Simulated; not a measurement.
Pa67+, 24 electrons, occupied as [Ar] 3d6.

Calculated with a radial shooting solver on a logarithmic mesh with Libxc functionals: non-relativistic Kohn-Sham, TPSS, spin-polarised, spherical densities, point nucleus; open shells are filled with parallel spins first (spin-orbit coupling, left out, can overturn this in heavy ions); meta-GGA in the generalised Kohn-Sham scheme; relativity is left out, which matters for an element this heavy.

Energy parts (eV):
| part | energy |
|---|---|
| total | -557816.34 |
| kinetic | 557781.06 |
| electron-nucleus | -1180109.85 |
| Hartree | 71261.70 |
| exchange-correlation | -6749.24 |

Orbitals (lengths in bohr, moments of r in powers of bohr; <r^-3> diverges for s and p1/2):
orbital  occ.  eigenvalue (eV)  <r^-3>      <r^2>       <r^4>
1s down     1        -103004.2       -  0.0003686   3.420e-07
1s up       1        -103004.2       -  0.0003686   3.420e-07
2s up       1        -21633.26       -   0.005605  0.00005225
2s down     1        -21607.14       -   0.005597  0.00005212
2p up       3        -21101.93   27410   0.004116  0.00003235
2p down     3        -21082.94   27470   0.004108  0.00003223
3s up       1        -8445.836       -    0.03124    0.001417
3s down     1        -8422.307       -    0.03134    0.001425
3p up       3        -8214.041    6842    0.02825    0.001204
3p down     3        -8187.143    6795    0.02835    0.001212
3d up       5        -7816.416    1249    0.02097   0.0007282
3d down     1        -7779.884    1245    0.02107   0.0007361

The highest occupied level is 3d down at -7779.9 eV. The electron density at the nucleus is 5.416e+05 e/bohr^3. Summed over all electrons, <r^2> = 0.3949 bohr^2, which gives a Langevin (diamagnetic) susceptibility term of -0.313 x 10^-6 cm^3/mol.

Time and hardware: the run behind this needed 0.12 s of wall time on one thread (processor not recorded).
